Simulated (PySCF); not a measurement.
Isomers of C6H8O4.

All values: PBE0/pcSseg-1 (PySCF) at GFN2-xTB geometries, gas phase, one conformer each.

Problem. Rank by HOMO–LUMO gap, highest first.
A. `[CH3:1][C@@H:2]1[O:3][C:4](=[O:5])[C@@H:6]([CH3:7])[O:8][C:9]1=[O:10]` with C1–C2–O3–C4 -160°, C2–O3–C4–O5 -176°, O3–C4–C6–C7 -91°, C4–C6–O8–C9 -39°
B. `[CH3:1][O:2][C:3](=[O:4])[C:5](=[O:6])[O:7][CH:8]1[CH2:9][CH2:10]1` with C1–O2–C3–O4 -1°, O2–C3–C5–O6 -26°, C3–C5–O7–C8 179°, C5–O7–C8–C9 -144°
C. `[O:1]=[C:2]1[CH2:3][CH2:4][CH2:5][C@H:6]([C:7](=[O:8])[OH:9])[O:10]1` with C5–C6–C7–O8 -111°, C6–C7–O9–H 179°, O1–C2–C3–C4 131°, C2–C3–C4–C5 60°, C3–C4–C5–C6 -23°, C4–C5–C6–C7 94°
D. `[CH3:1][C@@H:2]1[O:3][C:4](=[O:5])[C:6](=[O:7])[O:8][C@@H:9]1[CH3:10]` with C1–C2–O3–C4 -84°, C2–O3–C4–O5 -177°, O3–C4–C6–O7 150°, C4–C6–O8–C9 5°
E. `[CH2:1]=[C:2]([CH3:3])[O:4][C:5](=[O:6])[CH2:7][O:8][CH:9]=[O:10]` with C1–C2–O4–C5 32°, C2–O4–C5–O6 -1°, O4–C5–C7–O8 13°, C5–C7–O8–C9 -81°, C7–O8–C9–O10 -3°

Solution. A (7.70 eV), C (7.29 eV), E (7.01 eV), B (6.46 eV), D (6.29 eV).

Problem. Rank by the lowest IAO charge on any atom, lowest value first.
A. `[CH2:1]=[C:2]([CH3:3])[O:4][C:5](=[O:6])[CH2:7][O:8][CH:9]=[O:10]` with C1–C2–O4–C5 32°, C2–O4–C5–O6 -1°, O4–C5–C7–O8 13°, C5–C7–O8–C9 -81°, C7–O8–C9–O10 -3°
B. `[CH3:1][C@@H:2]1[O:3][C:4](=[O:5])[C@@H:6]([CH3:7])[O:8][C:9]1=[O:10]` with C1–C2–O3–C4 -160°, C2–O3–C4–O5 -176°, O3–C4–C6–C7 -91°, C4–C6–O8–C9 -39° ((3R,6S)-3,6-dimethyl-1,4-dioxane-2,5-dione)
C. `[CH3:1][O:2][C:3](=[O:4])/[CH:5]=[CH:6]\[O:7][C:8]([CH3:9])=[O:10]` with C1–O2–C3–O4 0°, O2–C3–C5–C6 -179°, C5–C6–O7–C8 179°, C6–O7–C8–C9 179°

Solution. C (-0.476 e), A (-0.446 e), B (-0.431 e).

Problem. Rank by LUMO energy, highest first.
A. `[CH3:1][C@@H:2]1[O:3][C:4](=[O:5])[C@@H:6]([CH3:7])[O:8][C:9]1=[O:10]` with C1–C2–O3–C4 -160°, C2–O3–C4–O5 -176°, O3–C4–C6–C7 -91°, C4–C6–O8–C9 -39° ((3R,6S)-3,6-dimethyl-1,4-dioxane-2,5-dione)
B. `[CH3:1][O:2][C:3](=[O:4])/[CH:5]=[CH:6]\[O:7][C:8]([CH3:9])=[O:10]` with C1–O2–C3–O4 0°, O2–C3–C5–C6 -179°, C5–C6–O7–C8 179°, C6–O7–C8–C9 179°
C. `[O:1]=[C:2]1[CH2:3][CH2:4][CH2:5][C@H:6]([C:7](=[O:8])[OH:9])[O:10]1` with C5–C6–C7–O8 -111°, C6–C7–O9–H 179°, O1–C2–C3–C4 131°, C2–C3–C4–C5 60°, C3–C4–C5–C6 -23°, C4–C5–C6–C7 94°
D. `[CH3:1][CH2:2][C@@H:3]1[CH2:4][O:5][C:6](=[O:7])[C:8](=[O:9])[O:10]1` with C1–C2–C3–C4 -68°, C2–C3–C4–O5 -59°, C3–C4–O5–C6 -39°, C4–O5–C6–O7 175°, O5–C6–C8–O9 -150°

Solution. C (-0.40 eV), A (-0.54 eV), B (-1.41 eV), D (-1.86 eV).

All values together:

```
                      SMILES  μ (D)  HOMO (eV)  LUMO (eV)  lowest IAO charge (e)  highest IAO charge (e)  lowest Hirshfeld charge (e)  highest Hirshfeld charge (e)
          COC(=O)C(=O)OC1CC1   0.96      -7.88      -1.42             -0.435 (O)              +0.476 (C)                   -0.248 (O)                    +0.200 (C)
           C=C(C)OC(=O)COC=O   2.10      -7.46      -0.45             -0.446 (O)              +0.521 (C)                   -0.252 (O)                    +0.218 (C)
C[C@@H]1OC(=O)[C@@H](C)OC1=O   2.82      -8.24      -0.54           -0.431 (O/C)              +0.509 (C)                   -0.256 (O)                    +0.203 (C)
      O=C1CCC[C@H](C(=O)O)O1   5.92      -7.69      -0.40             -0.480 (O)              +0.530 (C)                   -0.265 (O)                    +0.212 (C)
         COC(=O)/C=C\OC(C)=O   1.12      -7.73      -1.41             -0.476 (C)              +0.535 (C)                   -0.268 (O)                    +0.232 (C)
     CC[C@@H]1COC(=O)C(=O)O1   6.52      -8.17      -1.86             -0.422 (C)              +0.454 (C)                   -0.232 (O)                    +0.196 (C)
C[C@@H]1OC(=O)C(=O)O[C@@H]1C   6.70      -8.11      -1.82             -0.442 (C)              +0.455 (C)                   -0.234 (O)                    +0.195 (C)
```

Conformers: `[CH3:1][O:2][C:3](=[O:4])[C:5](=[O:6])[O:7][CH:8]1[CH2:9][CH2:10]1` with C1–O2–C3–O4 -1°, O2–C3–C5–O6 -26°, C3–C5–O7–C8 179°, C5–O7–C8–C9 -144°; `[CH2:1]=[C:2]([CH3:3])[O:4][C:5](=[O:6])[CH2:7][O:8][CH:9]=[O:10]` with C1–C2–O4–C5 32°, C2–O4–C5–O6 -1°, O4–C5–C7–O8 13°, C5–C7–O8–C9 -81°, C7–O8–C9–O10 -3°; `[CH3:1][C@@H:2]1[O:3][C:4](=[O:5])[C@@H:6]([CH3:7])[O:8][C:9]1=[O:10]` with C1–C2–O3–C4 -160°, C2–O3–C4–O5 -176°, O3–C4–C6–C7 -91°, C4–C6–O8–C9 -39°; `[O:1]=[C:2]1[CH2:3][CH2:4][CH2:5][C@H:6]([C:7](=[O:8])[OH:9])[O:10]1` with C5–C6–C7–O8 -111°, C6–C7–O9–H 179°, O1–C2–C3–C4 131°, C2–C3–C4–C5 60°, C3–C4–C5–C6 -23°, C4–C5–C6–C7 94°; `[CH3:1][O:2][C:3](=[O:4])/[CH:5]=[CH:6]\[O:7][C:8]([CH3:9])=[O:10]` with C1–O2–C3–O4 0°, O2–C3–C5–C6 -179°, C5–C6–O7–C8 179°, C6–O7–C8–C9 179°; `[CH3:1][CH2:2][C@@H:3]1[CH2:4][O:5][C:6](=[O:7])[C:8](=[O:9])[O:10]1` with C1–C2–C3–C4 -68°, C2–C3–C4–O5 -59°, C3–C4–O5–C6 -39°, C4–O5–C6–O7 175°, O5–C6–C8–O9 -150°; `[CH3:1][C@@H:2]1[O:3][C:4](=[O:5])[C:6](=[O:7])[O:8][C@@H:9]1[CH3:10]` with C1–C2–O3–C4 -84°, C2–O3–C4–O5 -177°, O3–C4–C6–O7 150°, C4–C6–O8–C9 5°.

Timing: 7 timed runs behind this (PBE0/pcSseg-1 NMR shielding; inputs of 18 atoms) took 27 to 99 s of wall time each (median 45 s), on one thread of various AMD EPYC and Arm Neoverse processors (where recorded). Some hosts were shared with other jobs, which can slow a run.
